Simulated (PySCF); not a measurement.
Isomers of C3H5N. Isolated molecules, 0 K electronic values unless said otherwise. One relaxed conformer stands for each flexible species; it need not be the lowest. Strings in code marks are SMILES.

All values below come from PBE-D3(BJ)/def2-TZVP // B3LYP-D3(BJ)/def2-TZVP (PySCF). 

A: `C(#CN)C`
B: `N1CCC=1`
C: `C=C=NC`
D: `C1=CNC1`
E: `CC=C=N`
F: `N=C1CC1`

Question: A design calls for the highest HOMO–LUMO gap in this set. Which member fits?

Answer: A (4.95 eV); next is D (4.68 eV).
